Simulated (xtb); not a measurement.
C₂H₆Al₂Cl₄, singlet, from a rough starting geometry (GFN-xTB shapes and energies of metal compounds can be far from the true ones); GFN2-xTB (xtb).

Input for xtb:
```
$ xtb mol.xyz --gfn 2 --opt vtight --json

# file mol.xyz
14

Al     1.30461170     0.02124148     0.16897901
Al    -1.25440731     0.00662215     0.13160846
C      0.02791004     1.75453245    -0.16889817
H      0.86586481     2.36577457     0.27352899
H     -0.84380691     2.29676201     0.27802636
H     -0.06106407     1.95630053    -1.22610014
Cl     1.91057772    -0.01442603     2.08636339
Cl     2.57891522    -0.00982794    -1.35877777
C     -0.04370526    -1.80479931    -0.10838845
H     -0.83659126    -2.27366124     0.18949492
H      0.81831781    -2.32493780     0.30546569
H      0.01865871    -1.95063482    -1.26656402
Cl    -1.87674911     0.01042089     2.06257779
Cl    -2.53710701     0.04388765    -1.37656264
```

The log (banner, timings and long lists left out):

```
   ID    Z sym.   atoms
    1   13 Al     1, 2
    2    6 C      3, 9
    3    1 H      4-6, 10-12
    4   17 Cl     7, 8, 13, 14

           -------------------------------------------------
          |                Calculation Setup                |
           -------------------------------------------------

           -------------------------------------------------
          |                 G F N 2 - x T B                 |
           -------------------------------------------------

          ...................................................
          :                      SETUP                      :
          :.................................................:
          :  # basis functions                  74          :
          :  # atomic orbitals                  68          :
          :  # shells                           28          :
          :  # electrons                        48          :
          :  max. iterations                   250          :
          :  Hamiltonian                  GFN2-xTB          :
          :  restarted?                      false          :
          :  GBSA solvation                  false          :
          :  PC potential                    false          :
          :  electronic temp.          300.0000000     K    :
          :  accuracy                    1.0000000          :
          :  -> integral cutoff          0.2500000E+02      :
          :  -> integral neglect         0.1000000E-07      :
          :  -> SCF convergence          0.1000000E-05 Eh   :
          :  -> wf. convergence          0.1000000E-03 e    :
          :  Broyden damping             0.4000000          :
          :  net charge                          0          :
          :  unpaired electrons                  0          :
          ...................................................

 iter      E             dE          RMSdq      gap      omega  full diag
   1    -28.0133934 -0.280134E+02  0.793E+00    6.36       0.0  T
   2    -28.0940578 -0.806645E-01  0.526E+00    6.41       1.0  T
   3    -28.1180445 -0.239867E-01  0.167E+00    6.21       1.0  T
   4    -28.1211693 -0.312477E-02  0.147E+00    6.31       1.0  T
   5    -28.1215390 -0.369749E-03  0.546E-01    6.38       1.0  T
   6    -28.1219592 -0.420225E-03  0.307E-01    6.28       1.0  T
   7    -28.1224776 -0.518375E-03  0.687E-02    6.33       1.0  T
   8    -28.1224654  0.122690E-04  0.869E-02    6.34       1.0  T
   9    -28.1224852 -0.198246E-04  0.561E-02    6.33       1.0  T
  10    -28.1224977 -0.125634E-04  0.172E-02    6.33       1.6  T
  11    -28.1224958  0.196771E-05  0.291E-02    6.33       1.0  T
  12    -28.1224987 -0.296977E-05  0.171E-02    6.33       1.6  T
  13    -28.1224986  0.158529E-06  0.159E-02    6.33       1.7  T
  14    -28.1224984  0.220031E-06  0.122E-02    6.33       2.2  T
  15    -28.1224992 -0.868730E-06  0.144E-03    6.33      18.6  T
  16    -28.1224992  0.579741E-08  0.184E-03    6.33      14.5  T
  17    -28.1224992 -0.301950E-08  0.167E-03    6.33      16.0  T
  18    -28.1224992 -0.901172E-08  0.575E-04    6.33      46.4  T
  19    -28.1224992 -0.110943E-08  0.217E-04    6.33     123.2  T

   *** convergence criteria satisfied after 19 iterations ***

         :::::::::::::::::::::::::::::::::::::::::::::::::::::
         ::                     SUMMARY                     ::
         :::::::::::::::::::::::::::::::::::::::::::::::::::::
         :: total energy             -27.935890344870 Eh    ::
         :: gradient norm              0.180617641300 Eh/a0 ::
         :: HOMO-LUMO gap              6.332092620564 eV    ::
         ::.................................................::
         :: SCC energy               -28.122397908386 Eh    ::
         :: -> isotropic ES            0.081847077157 Eh    ::
         :: -> anisotropic ES          0.000685091037 Eh    ::
         :: -> anisotropic XC          0.002178097423 Eh    ::
[...]
 * total energy  :   -27.9545505 Eh     change       -0.1432730E-04 Eh
 * total energy  :   -27.9545535 Eh     change       -0.2983997E-05 Eh
 * total energy  :   -27.9545549 Eh     change       -0.1332941E-05 Eh
 * total energy  :   -27.9545566 Eh     change       -0.1795059E-05 Eh
 * total energy  :   -27.9545585 Eh     change       -0.1888168E-05 Eh
 * total energy  :   -27.9545599 Eh     change       -0.1402079E-05 Eh
 * total energy  :   -27.9545606 Eh     change       -0.6766812E-06 Eh
 * total energy  :   -27.9545611 Eh     change       -0.5007244E-06 Eh
 * total energy  :   -27.9545617 Eh     change       -0.5963128E-06 Eh
 * total energy  :   -27.9545623 Eh     change       -0.5490099E-06 Eh
 * total energy  :   -27.9545625 Eh     change       -0.2309952E-06 Eh
 * total energy  :   -27.9545626 Eh     change       -0.6107301E-07 Eh
   *** GEOMETRY OPTIMIZATION CONVERGED AFTER 16 ITERATIONS ***
         :: total energy             -27.954562550917 Eh    ::
[...]
        31                         -0.0568481              -1.5469
        32                         -0.0281435              -0.7658
        33                         -0.0218184              -0.5937
        34                         -0.0193487              -0.5265
        35                          0.0037280               0.1014
       ...                                ...                  ...
        68                          1.9409951              52.8172
      -------------------------------------------------------------
                  HL-Gap            0.2389259 Eh            6.5015 eV
             Fermi-level           -0.2984147 Eh           -8.1203 eV

     #   Z          covCN         q      C6AA      α(0)
     1  13 Al       4.011     0.324    94.355    19.794
     2  13 Al       4.011     0.324    94.355    19.794
     3   6 C        4.296    -0.212    24.594     7.043
     4   1 H        0.933     0.104     1.746     2.066
     5   1 H        0.933     0.104     1.746     2.066
     6   1 H        0.924     0.090     1.883     2.146
     7  17 Cl       0.769    -0.202   105.340    15.700
     8  17 Cl       0.769    -0.208   105.531    15.714
     9   6 C        4.296    -0.212    24.594     7.043
    10   1 H        0.933     0.104     1.746     2.066
    11   1 H        0.933     0.104     1.746     2.066
    12   1 H        0.924     0.090     1.883     2.146
    13  17 Cl       0.769    -0.202   105.339    15.700
    14  17 Cl       0.769    -0.208   105.531    15.714

 Mol. C6AA /au·bohr⁶  :       6032.309016
 Mol. C8AA /au·bohr⁸  :     281196.093578
 Mol. α(0) /au        :        129.058736

Wiberg/Mayer (AO) data.
largest (>0.10) Wiberg bond orders for each atom

 ---------------------------------------------------------------------------
     #   Z sym  total        # sym  WBO       # sym  WBO       # sym  WBO
 ---------------------------------------------------------------------------
     1  13 Al   4.090 --     8 Cl   1.251     7 Cl   1.239     3 C    0.537
                             9 C    0.537     2 Al   0.211
     2  13 Al   4.090 --    14 Cl   1.251    13 Cl   1.239     9 C    0.537
                             3 C    0.537     1 Al   0.211
     3   6 C    3.931 --     6 H    0.919     5 H    0.865     4 H    0.865
                             1 Al   0.537     2 Al   0.537
     4   1 H    0.989 --     3 C    0.865
     5   1 H    0.989 --     3 C    0.865
     6   1 H    0.992 --     3 C    0.919
     7  17 Cl   1.395 --     1 Al   1.239
     8  17 Cl   1.387 --     1 Al   1.251
     9   6 C    3.931 --    12 H    0.919    11 H    0.865    10 H    0.865
                             1 Al   0.537     2 Al   0.537
    10   1 H    0.989 --     9 C    0.865
    11   1 H    0.989 --     9 C    0.865
    12   1 H    0.992 --     9 C    0.919
    13  17 Cl   1.395 --     2 Al   1.239
    14  17 Cl   1.387 --     2 Al   1.251
 ---------------------------------------------------------------------------

Topologies differ in total number of bonds
Writing topology from bond orders to xtbtopo.mol

molecular dipole:
                 x           y           z       tot (Debye)
 q only:        0.001       0.001      -0.391
   full:        0.000       0.001      -0.331       0.841
molecular quadrupole (traceless):
                xx          xy          yy          xz          yz          zz
 q only:       -8.861       0.077      14.859      -0.014       0.051      -5.997
  q+dip:       -9.046       0.077      14.585      -0.016       0.050      -5.539
   full:       -8.931       0.081      16.031      -0.010       0.058      -7.100

optimized geometry written to: xtbopt.xyz

           -------------------------------------------------
          | TOTAL ENERGY              -27.954562550917 Eh   |
          | GRADIENT NORM               0.000045267535 Eh/α |
          | HOMO-LUMO GAP               6.501503966362 eV   |
           -------------------------------------------------

normal termination of xtb
```
